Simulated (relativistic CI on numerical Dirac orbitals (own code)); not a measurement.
Calculated levels, Db VII

Calculated at this level of theory: Dirac-Coulomb-Breit CI, separate exchange-only KLI orbitals for each configuration, a model potential for QED, unscaled Slater integrals (own radial code, finite nucleus).

Configuration list (outside the closed core [Xe] 4f14 5d10): 5f¹³6s²6p⁶, 5f¹⁴6s²6p⁵, 5f¹³6s²6p⁵6d, 5f¹²6s²6p⁶6d, 5f¹²6s²6p⁶7s, 5f¹³6s²6p⁵6f, 5f¹²6s²6p⁶5g, 5f¹³6s²6p⁵7s, 5f¹²6s²6p⁶7p, 5f¹³6s6p⁶6d, 5f¹³6s²6p⁵6g, 5f¹³6s²6p⁵7p, 5f¹⁴6s6p⁶. Double excitations out of closed p, d and f shells are left out; levels of such configurations are missing from the list, as are those of other unlisted configurations, and high levels can miss mixing partners.

The lowest level is 5f¹³6s²6p⁶ ²F°7/2, with 100 % of that term; Hund's rules for 5f¹³6s²6p⁶ give ²F° with J = 7/2, in agreement.

| No. | Configuration | Term | J | E (eV) | % | Lifetime (s) | jj configuration (%) |
| --- | --- | --- | --- | --- | --- | --- | --- |
| 1 | 5f¹³6s²6p⁶ | ²F° | 7/2 | 0.0000 | 100 |  | 5f7/2^7 (100) |
| 2 | 5f¹³6s²6p⁶ | ²F° | 5/2 | 3.2586 | 100 | 3.59e-03 | 5f5/2^5 5f7/2^8 (100) |
| 3 | 5f¹⁴6s²6p⁵ | ²P° | 3/2 | 7.2682 | 100 | 2.19e-02 | 6p3/2^3 (100) |
| 4 | 5f¹²6s²6p⁶6d | ⁴F | 9/2 | 28.0403 | 72 | 6.20e-06 | 5f7/2^6 6d3/2 (89) |
| 5 | 5f¹²6s²6p⁶6d | ⁴F | 7/2 | 29.0091 | 32 | 2.99e-07 | 5f7/2^6 6d3/2 (85) |
| 6 | 5f¹²6s²6p⁶6d | ²K | 15/2 | 29.0217 | 51 |  | 5f7/2^6 6d3/2 (95) |
| 7 | 5f¹²6s²6p⁶6d | ⁴G | 11/2 | 29.1357 | 56 |  | 5f7/2^6 6d3/2 (90) |
| 8 | 5f¹²6s²6p⁶6d | ²F | 5/2 | 29.3709 | 33 | 7.56e-08 | 5f7/2^6 6d3/2 (91) |
| 9 | 5f¹²6s²6p⁶6d | ⁴G | 9/2 | 29.6875 | 24 | 2.26e-06 | 5f7/2^6 6d3/2 (91) |
| 10 | 5f¹²6s²6p⁶6d | ⁴I | 13/2 | 29.7885 | 33 |  | 5f7/2^6 6d3/2 (91) |
| 11 | 5f¹²6s²6p⁶6d | ²I | 11/2 | 29.9264 | 26 |  | 5f7/2^6 6d3/2 (87) |
| 12 | 5f¹²6s²6p⁶6d | ⁴K | 17/2 | 30.8382 | 96 | 2.55e-02 | 5f7/2^6 6d5/2 (96) |
| 13 | 5f¹²6s²6p⁶6d | ²D | 3/2 | 30.8624 | 60 | 1.16e-07 | 5f7/2^6 6d3/2 (74) |
| 14 | 5f¹²6s²6p⁶6d | ⁴F | 7/2 | 30.9394 | 51 | 6.58e-09 | 5f7/2^6 6d5/2 (47) |
| 15 | 5f¹²6s²6p⁶6d | ²F | 5/2 | 31.0303 | 34 | 1.12e-07 | 5f7/2^6 6d3/2 (70) |
| 16 | 5f¹²6s²6p⁶6d | ⁴G | 9/2 | 31.2106 | 26 | 4.52e-09 | 5f7/2^6 6d5/2 (65) |
| 17 | 5f¹²6s²6p⁶6d | ⁴H | 13/2 | 31.5326 | 52 |  | 5f7/2^6 6d5/2 (83) |
| 18 | 5f¹²6s²6p⁶6d | ⁴G | 11/2 | 31.5731 | 48 |  | 5f7/2^6 6d5/2 (92) |
| 19 | 5f¹²6s²6p⁶6d | ²F | 7/2 | 31.6197 | 39 | 1.03e-07 | 5f7/2^6 6d5/2 (62) |
| 20 | 5f¹²6s²6p⁶6d | ⁴I | 15/2 | 31.6316 | 78 | 1.96e-02 | 5f7/2^6 6d5/2 (92) |
| 21 | 5f¹²6s²6p⁶6d | ⁴F | 5/2 | 31.7081 | 45 | 2.07e-08 | 5f5/2^5 5f7/2^7 6d3/2 (39) |
| 22 | 5f¹²6s²6p⁶6d | ²H | 11/2 | 31.7328 | 30 |  | 5f7/2^6 6d5/2 (70) |
| 23 | 5f¹²6s²6p⁶6d | ²F | 7/2 | 31.7791 | 27 | 9.48e-09 | 5f7/2^6 6d3/2 (43) |
| 24 | 5f¹²6s²6p⁶6d | ⁴F | 9/2 | 31.9639 | 32 | 5.22e-08 | 5f7/2^6 6d5/2 (79) |
| 25 | 5f¹²6s²6p⁶6d | ⁴K | 13/2 | 32.1520 | 45 | 3.30e-03 | 5f5/2^5 5f7/2^7 6d3/2 (83) |
| 26 | 5f¹³6s²6p⁵6d | ⁴D | 7/2 | 32.2153 | 34 | 2.80e-08 | 5f7/2^7 6p3/2^3 6d3/2 (41) |
| 27 | 5f¹²6s²6p⁶6d | ²F | 5/2 | 32.2651 | 30 | 2.87e-08 | 5f5/2^5 5f7/2^7 6d3/2 (59) |
| 28 | 5f¹²6s²6p⁶6d | ²D | 3/2 | 32.3128 | 26 | 2.79e-07 | 5f7/2^6 6d5/2 (61) |
| 29 | 5f¹²6s²6p⁶6d | ²G | 7/2 | 32.4350 | 30 | 2.82e-09 | 5f7/2^7 6p3/2^3 6d3/2 (37) |
| 30 | 5f¹²6s²6p⁶6d | ²G | 9/2 | 32.5490 | 44 | 5.08e-09 | 5f5/2^5 5f7/2^7 6d3/2 (81) |
| 31 | 5f¹²6s²6p⁶6d | ²P | 1/2 | 32.6143 | 42 | 8.03e-08 | 5f7/2^6 6d3/2 (80) |
| 32 | 5f¹⁴6s²6p⁵ | ²P° | 1/2 | 32.6411 | 99 | 4.31e-06 | 6p1/2 6p3/2^4 (99) |
| 33 | 5f¹²6s²6p⁶6d | ⁴H | 13/2 | 32.6432 | 50 |  | 5f7/2^6 6d5/2 (89) |
| 34 | 5f¹²6s²6p⁶6d | ²D | 5/2 | 32.7193 | 34 | 1.17e-07 | 5f7/2^6 6d5/2 (60) |
| 35 | 5f¹²6s²6p⁶6d | ⁴F | 3/2 | 32.7551 | 29 | 5.99e-07 | 5f5/2^5 5f7/2^7 6d3/2 (57) |
| 36 | 5f¹²6s²6p⁶6d | ⁴G | 7/2 | 32.8421 | 42 | 2.43e-08 | 5f5/2^5 5f7/2^7 6d3/2 (85) |
| 37 | 5f¹²6s²6p⁶6d | ²H | 11/2 | 32.8641 | 40 | 3.91e-03 | 5f5/2^5 5f7/2^7 6d3/2 (84) |
| 38 | 5f¹²6s²6p⁶6d | ²G | 9/2 | 32.9889 | 35 | 1.31e-08 | 5f5/2^5 5f7/2^7 6d3/2 (82) |
| 39 | 5f¹²6s²6p⁶6d | ²H | 11/2 | 33.0458 | 32 |  | 5f5/2^5 5f7/2^7 6d3/2 (91) |
| 40 | 5f¹³6s²6p⁵6d | ⁴P | 5/2 | 33.5268 | 29 | 1.65e-08 | 5f7/2^7 6p3/2^3 6d3/2 (38) |
| 41 | 5f¹²6s²6p⁶6d | ²G | 9/2 | 33.5481 | 34 | 2.19e-08 | 5f5/2^5 5f7/2^7 6d3/2 (71) |
| 42 | 5f¹²6s²6p⁶6d | ²F | 7/2 | 33.6057 | 23 | 7.99e-08 | 5f7/2^6 6d5/2 (41) |
| 43 | 5f¹³6s²6p⁵6d | ⁴D | 7/2 | 33.6567 | 19 | 3.78e-09 | 5f7/2^6 6d5/2 (37) |
| 44 | 5f¹³6s²6p⁵6d | ⁴P | 5/2 | 33.7047 | 19 | 9.85e-09 | 5f5/2^5 5f7/2^7 6d3/2 (42) |
| 45 | 5f¹³6s²6p⁵6d | ²P | 3/2 | 33.7572 | 30 | 1.36e-08 | 5f7/2^7 6p3/2^3 6d3/2 (55) |
| 46 | 5f¹³6s²6p⁵6d | ⁴G | 9/2 | 33.8339 | 24 | 3.56e-08 | 5f7/2^7 6p3/2^3 6d3/2 (65) |
| 47 | 5f¹²6s²6p⁶6d | ⁴D | 1/2 | 33.9148 | 86 | 4.71e-06 | 5f5/2^5 5f7/2^7 6d3/2 (63) |
| 48 | 5f¹²6s²6p⁶6d | ²F | 7/2 | 34.1078 | 56 | 5.59e-10 | 5f5/2^5 5f7/2^7 6d3/2 (52) |
| 49 | 5f¹²6s²6p⁶6d | ⁴K | 15/2 | 34.1275 | 62 | 2.02e-03 | 5f5/2^5 5f7/2^7 6d5/2 (97) |
| 50 | 5f¹²6s²6p⁶6d | ²G | 9/2 | 34.1860 | 35 | 4.96e-07 | 5f7/2^6 6d5/2 (54) |
| 51 | 5f¹²6s²6p⁶6d | ²F | 5/2 | 34.2843 | 32 | 6.51e-09 | 5f5/2^5 5f7/2^7 6d5/2 (58) |
| 52 | 5f¹³6s²6p⁵6d | ⁴I | 13/2 | 34.3434 | 32 |  | 5f7/2^7 6p3/2^3 6d3/2 (66) |
| 53 | 5f¹²6s²6p⁶6d | ²P | 3/2 | 34.3949 | 35 | 1.05e-06 | 5f7/2^6 6d5/2 (45) |
| 54 | 5f¹³6s²6p⁵6d | ²G | 7/2 | 34.4128 | 21 | 4.43e-09 | 5f5/2^5 5f7/2^7 6d5/2 (46) |
| 55 | 5f¹³6s²6p⁵6d | ⁴D | 7/2 | 34.4607 | 26 | 5.06e-09 | 5f7/2^7 6p3/2^3 6d3/2 (56) |
| 56 | 5f¹²6s²6p⁶6d | ⁴H | 11/2 | 34.5261 | 19 |  | 5f7/2^7 6p3/2^3 6d3/2 (48) |
| 57 | 5f¹²6s²6p⁶6d | ⁴G | 9/2 | 34.5856 | 28 | 1.18e-07 | 5f5/2^5 5f7/2^7 6d5/2 (68) |
| 58 | 5f¹²6s²6p⁶6d | ²D | 5/2 | 34.5891 | 21 | 2.67e-09 | 5f7/2^7 6p3/2^3 6d3/2 (50) |
| 59 | 5f¹²6s²6p⁶6d | ⁴P | 1/2 | 34.6164 | 34 | 1.95e-07 | 5f7/2^6 6d5/2 (72) |
| 60 | 5f¹²6s²6p⁶6d | ⁴H | 11/2 | 34.7385 | 31 |  | 5f5/2^5 5f7/2^7 6d5/2 (49) |
| 61 | 5f¹²6s²6p⁶6d | ⁴F | 3/2 | 34.7800 | 22 | 1.45e-08 | 5f7/2^7 6p3/2^3 6d3/2 (26) |
| 62 | 5f¹²6s²6p⁶6d | ²H | 11/2 | 34.9779 | 29 | 2.79e-03 | 5f5/2^5 5f7/2^7 6d5/2 (67) |
| 63 | 5f¹²6s²6p⁶6d | ²L | 15/2 | 35.0426 | 91 | 7.27e-03 | 5f5/2^5 5f7/2^7 6d3/2 (93) |
| 64 | 5f¹²6s²6p⁶6d | ²F | 7/2 | 35.0434 | 35 | 1.31e-08 | 5f5/2^5 5f7/2^7 6d5/2 (63) |
| 65 | 5f¹²6s²6p⁶6d | ⁴D | 3/2 | 35.0475 | 46 | 1.42e-07 | 5f5/2^5 5f7/2^7 6d3/2 (34) |
| 66 | 5f¹²6s²6p⁶6d | ²G | 9/2 | 35.0529 | 39 | 5.19e-09 | 5f5/2^5 5f7/2^7 6d3/2 (33) |
| 67 | 5f¹²6s²6p⁶6d | ⁴I | 13/2 | 35.0580 | 45 | 2.72e-03 | 5f5/2^5 5f7/2^7 6d5/2 (67) |
| 68 | 5f¹²6s²6p⁶6d | ⁴G | 5/2 | 35.0691 | 28 | 9.57e-09 | 5f5/2^5 5f7/2^7 6d5/2 (34) |
| 69 | 5f¹²6s²6p⁶6d | ²G | 9/2 | 35.0835 | 24 | 3.20e-09 | 5f7/2^7 6p3/2^3 6d3/2 (53) |
| 70 | 5f¹²6s²6p⁶6d | ⁴H | 13/2 | 35.2066 | 39 |  | 5f5/2^5 5f7/2^7 6d5/2 (91) |

Energies count from the lowest computed level; ° marks odd parity; lifetimes are radiative, by E1, M1, E2 decay to levels of this space only; some are left blank where a channel outside the calculation adds to the decay or the decay crosses a small, uncertain gap. Filled j subshells are mostly left out of the jj labels.

The mean weight of the leading LS term, summed over parents, in these 70 levels is 42 %, and that of the leading jj configuration (from the same eigenvectors) 68 %, so jj coupling describes them better and the LS labels are nominal.

At this charge configurations can still be misplaced by up to about 7 % of their energy. Levels and lines within the n = 5 or 6 shells can be off by up to 10 % or somewhat more, and those that change n by about 2 %, since core polarisation is missing. Levels that differ in their count of f electrons can be misplaced by several ten thousand cm⁻¹, since the correlation energy of f electrons is missing or only estimated; rates across such gaps can be off by orders of magnitude.

LS names give the leading component of a level, which can be under half, so a name can repeat, a term be missing and a line seem to break the LS rules.

The run behind this took 1.4 s of wall time on one thread of Intel Xeon 6975P-C (Granite Rapids). The host was shared with other jobs.
